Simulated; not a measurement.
Species: Fr2+. Configuration: [Hg] 6p5. All-electron calculation, Dirac Kohn-Sham, PBE, spin-unpolarised, spherical densities, point nucleus; open shells are shared between the two j in proportion to 2j + 1; speed of light set to 685.18 atomic units (5 times the physical value, a model run). Program: a radial shooting solver on a logarithmic mesh with Libxc functionals.

Unscreened Slater integrals over Kohn-Sham orbitals (hartree). Large and small components are both included. Empty in this configuration: 7s1/2.

F0(6p3/2,6p3/2): 0.40811
F2(6p3/2,6p3/2): 0.22440
F0(6p3/2,6p1/2): 0.40883
G2(6p3/2,6p1/2): 0.22478
F0(6p3/2,6s1/2): 0.43303
G1(6p3/2,6s1/2): 0.29475
F0(6p3/2,5d5/2): 0.50097
F2(6p3/2,5d5/2): 0.15686
G1(6p3/2,5d5/2): 0.044608
G3(6p3/2,5d5/2): 0.042918
F0(6p3/2,7s1/2): 0.24773
G1(6p3/2,7s1/2): 0.022596
F0(6p1/2,6p1/2): 0.40956
F0(6p1/2,6s1/2): 0.43395
G1(6p1/2,6s1/2): 0.29616
F0(6p1/2,5d5/2): 0.50253
G3(6p1/2,5d5/2): 0.043432
F0(6p1/2,7s1/2): 0.24786
G1(6p1/2,7s1/2): 0.022386
F0(6s1/2,6s1/2): 0.46495
F0(6s1/2,5d5/2): 0.55937
G2(6s1/2,5d5/2): 0.069229
F0(6s1/2,7s1/2): 0.25229
G0(6s1/2,7s1/2): 0.013141
F0(5d5/2,5d5/2): 0.88154
F2(5d5/2,5d5/2): 0.46790
F4(5d5/2,5d5/2): 0.31728
F0(5d5/2,7s1/2): 0.26742
G2(5d5/2,7s1/2): 0.0098257
F0(7s1/2,7s1/2): 0.20469

Timing: the calculation behind this took 0.27 s of wall time on one thread (processor not recorded).
